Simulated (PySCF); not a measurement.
Species: C2H8ClGaO.
SMILES with atom numbers: `[CH3:1][O+:2]([CH3:3])[GaH2-:4][Cl:5]` (hydrogens: H6, H7, H8 on C1; H9, H10, H11 on C3; H12, H13 on Ga4)

Cartesian coordinates in Å at the PBE0-D3(BJ)/def2-SVP level; atoms count from 1:
```xyz
13
C2H8ClGaO angstrom
C     -0.797   -0.891   -0.858
O     -0.432   -0.112    0.273
C     -0.713    1.273    0.118
Ga     1.491   -0.531    1.027
Cl     2.514    0.372   -0.709
H     -1.869   -0.753   -1.067
H     -0.194   -0.603   -1.734
H     -0.602   -1.941   -0.607
H     -1.785    1.408   -0.090
H     -0.453    1.764    1.064
H     -0.104    1.699   -0.695
H      1.446   -2.095    0.974
H      1.493    0.402    2.284
```

Jobs on this species (13 atoms, 76 electrons) with PySCF (density fitting). Hardware of each: Arm Neoverse V2, one thread, on a shared host. Other jobs ran on the host; a repeat could differ by tens of per cent or more. Peak memory is the resident size of the whole Python process, interpreter and libraries included.

```
                                                                 level and settings                                                          work  basis functions  SCF cycles  wall time  peak memory
 delta-SCF UKS SCAN, pcX-2 on the ionised atom, pcseg-1 elsewhere, non-relativistic                                 ΔSCF core ionisation, 4 holes              169           ?          ?            ?
      delta-SCF UKS HF, pcX-2 on the ionised atom, pcseg-1 elsewhere, spin-free X2C                                 ΔSCF core ionisation, 4 holes              169          49       24 s     0.67 GiB
     delta-SCF UKS PBE, pcX-2 on the ionised atom, pcseg-1 elsewhere, spin-free X2C                                 ΔSCF core ionisation, 4 holes              169          57       17 s     0.59 GiB
    delta-SCF UKS PBE0, pcX-2 on the ionised atom, pcseg-1 elsewhere, spin-free X2C                                 ΔSCF core ionisation, 4 holes              169          52       36 s     0.74 GiB
    delta-SCF UKS SCAN, pcX-2 on the ionised atom, pcseg-1 elsewhere, spin-free X2C                                 ΔSCF core ionisation, 4 holes              169          58       26 s     0.56 GiB
delta-SCF UKS SCAN, def2-TZVP on the ionised atom, pcseg-1 elsewhere, spin-free X2C                                 ΔSCF core ionisation, 4 holes              146          57       26 s     0.47 GiB
    delta-SCF UKS SCAN, pcX-1 on the ionised atom, pcseg-1 elsewhere, spin-free X2C                                 ΔSCF core ionisation, 4 holes              149          57       22 s     0.48 GiB
   delta-SCF UKS B3LYP, pcX-2 on the ionised atom, pcseg-1 elsewhere, spin-free X2C                                 ΔSCF core ionisation, 4 holes              169          53       38 s     0.78 GiB
                                                 PBE0-D3(BJ)/def2-SVP, grid level 1  geometry optimisation from a GFN2-xTB start shaken at random              132         103    2.0 min     0.52 GiB
```

Task: Fill in the missing figures.

Result: 
- delta-SCF UKS SCAN, pcX-2 on the ionised atom, pcseg-1 elsewhere, non-relativistic; ΔSCF core ionisation, 4 holes: 25 s, 0.58 GiB, 58 SCF cycles

Task: What do all jobs in the table cost together?

Result: About 5.6 min; the longest takes about 36 % of that, and about 7.1 times as long as the shortest.
